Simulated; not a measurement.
Input:

```yaml
crystal:
  periodic: [false, false, false]
  atoms:
    - { symbol: B, position_ang: [-0.011448, 0.453974, -0.35508] }
    - { symbol: Cl, position_ang: [0.052125, 0.074012, 2.687735] }
    - { symbol: O, position_ang: [1.187361, -0.154865, -0.59635] }
    - { symbol: H, position_ang: [1.122312, -1.089252, -0.865385] }
    - { symbol: O, position_ang: [-1.261251, -0.065362, -0.540798] }
    - { symbol: H, position_ang: [-1.276636, -1.00092, -0.813391] }
    - { symbol: H, position_ang: [0.038538, 1.606075, -0.004788] }
    - { symbol: H, position_ang: [0.065399, 1.047938, 1.767957] }
basis:
  gaussian: { orbitals: def2-SVP }
hamiltonian:
  xc: pbe
  dispersion: d4
relax:
  f_tol: 0.03
  max_steps: 50
```

Run as:

```bash
$ dft run input.yaml --threads 1 --pin off --max-ram 2048MiB --backend cpu --events-out ev --progress --plain --runs-dir out
```

Hardware: 1 thread of Arm Neoverse V1 (shared host).

Problem. Roughly how long does this run take, and how much memory?

Solution. 18 s, with a peak of 0.14 GiB, for 8 ionic steps.
